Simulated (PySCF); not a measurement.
# A survey of $^{31}$P NMR shifts

[PySCF: GFN2-xTB structure; GIAO PBE0/pcSseg-1 shieldings; a single conformation; averaged over atoms made equivalent by symmetry, fast rotation or ring inversion; isolated molecule; non-relativistic]

Shieldings were converted by a linear fit to measured shifts: $^{31}$P (scatter 18.1 ppm rms vs H3PO4, solution or neat liquid). A few per cent of atoms miss by over 2 rms, more outside the fitted compound classes.

Question: Give the $^{31}$P shifts of `CP(C)n1cccc1`, `COc1cc(C)ccp1`, `COc1cpccc1C`.

Answer: 
```json
{"compound": "CP(C)n1cccc1", "environment": "phosphorus bonded to 2 C, N", "δ (ppm)": "11.7"}
{"compound": "COc1cc(C)ccp1", "environment": "phosphorus bonded to 2 C, in a 6-membered ring", "δ (ppm)": "114.8"}
{"compound": "COc1cpccc1C", "environment": "phosphorus bonded to 2 C, in a 6-membered ring", "δ (ppm)": "190.4"}
```

Question: Match the shifts 188.1, 105.8, 16.6, 0.5, -69.3 ppm to `CCc1pccn1C`, `Cc1pccs1`, `C#CP1CCC(=O)CC1`, `CC(C)[P@@H](=S)CC#N`, `CCC[P@H](=S)C[SiH3]`.

Answer: 188.1: Cc1pccs1 (phosphorus bonded to 2 C, in a 5-membered ring); 105.8: CCc1pccn1C (phosphorus bonded to 2 C, in a 5-membered ring); 16.6: CC(C)[P@@H](=S)CC#N (phosphorus bonded to 2 C, S, H); 0.5: CCC[P@H](=S)C[SiH3] (phosphorus bonded to 2 C, S, H); -69.3: C#CP1CCC(=O)CC1 (phosphorus bonded to 3 C, in a 6-membered ring).

Run times: 8 timed runs behind this (PBE0/pcSseg-1 NMR shielding; inputs of 11 to 20 atoms) took 15 s to 2.2 min of wall time each (median 36 s), on one thread of Arm Neoverse V1 or Arm Neoverse V2 (where recorded). Some hosts were shared, so the times are rough.
